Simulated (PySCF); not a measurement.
**A PySCF run on PAt**

State: ³Σ⁻ (triplet), unpaired electrons π ↑↑.

An equivalent input (the run itself took its basis sets from the Basis Set Exchange, started from a PBE0 density and held the occupation σ 9α 9β, πx 5α 4β, πy 5α 4β, δx 1α 1β, δy 1α 1β):

```python
from pyscf import gto, dft
mol = gto.M(atom='P 0 0 0; At 0 0 2.508', basis={'P': 'def2-SVP', 'At': 'def2-SVP'}, ecp={'At': 'def2-SVP'},
            charge=0, spin=2, verbose=4, symmetry='C2v')
mf = dft.UKS(mol, xc='PBE')
mf.grids.atom_grid = (80, 434)
mf.grids.prune = dft.gen_grid.treutler_prune
mf.irrep_nelec = {'A1': (10, 10), 'A2': (1, 1), 'B1': (5, 4), 'B2': (5, 4)}
mf.conv_tol = 1e-9
mf.max_cycle = 60
mf.diis_space = 10
mf.kernel()
```

The log (some set-up lines and the per-cycle HOMO/LUMO lines removed):

```
******** <class 'pyscf.dft.uks_symm.SymAdaptedUKS'> ********
method = SymAdaptedUKS
damping factor = 0
level_shift factor = 0
DIIS = <class 'pyscf.scf.diis.CDIIS'>
diis_start_cycle = 1
diis_space = 10
diis_damp = 0
SCF conv_tol = 1e-09
SCF conv_tol_grad = None
SCF max_cycles = 60
number electrons alpha = 21  beta = 19
Set gradient conv threshold to 3.16228e-05
init E= -603.55731627696
cycle= 1 E= -603.557728949075  delta_E= -0.000413  |g|= 0.034  |ddm|= 0.166
cycle= 2 E= -603.550915963657  delta_E= 0.00681  |g|= 0.0908  |ddm|= 0.206
cycle= 3 E= -603.558802771466  delta_E= -0.00789  |g|= 0.00247  |ddm|= 0.154
cycle= 4 E= -603.55880747922  delta_E= -4.71e-06  |g|= 0.000982  |ddm|= 0.00621
cycle= 5 E= -603.558808199984  delta_E= -7.21e-07  |g|= 0.000292  |ddm|= 0.00193
cycle= 6 E= -603.558808267662  delta_E= -6.77e-08  |g|= 8.35e-05  |ddm|= 0.000512
cycle= 7 E= -603.558808274725  delta_E= -7.06e-09  |g|= 2.31e-05  |ddm|= 0.000205
cycle= 8 E= -603.558808275305  delta_E= -5.8e-10  |g|= 3.99e-06  |ddm|= 4.11e-05
Extra cycle  E= -603.558808275224  delta_E= 8.04e-11  |g|= 1.02e-05  |ddm|= 2.3e-05
converged SCF energy = -603.558808275224  <S^2> = 2.0045248  2S+1 = 3.003015
```

Repeating this along the bond gives Re = 2.516 Å and ωe = 329 cm⁻¹.

A point of this curve took 0.5 CPU seconds beside 0.096 for the integrals, on Arm Neoverse V2 (shared host).

Spin–orbit coupling is left out, which matters for elements this heavy, above all for dissociation energies. The state is the lowest determinant that a PBE0 search found; another state may lie lower at other levels.
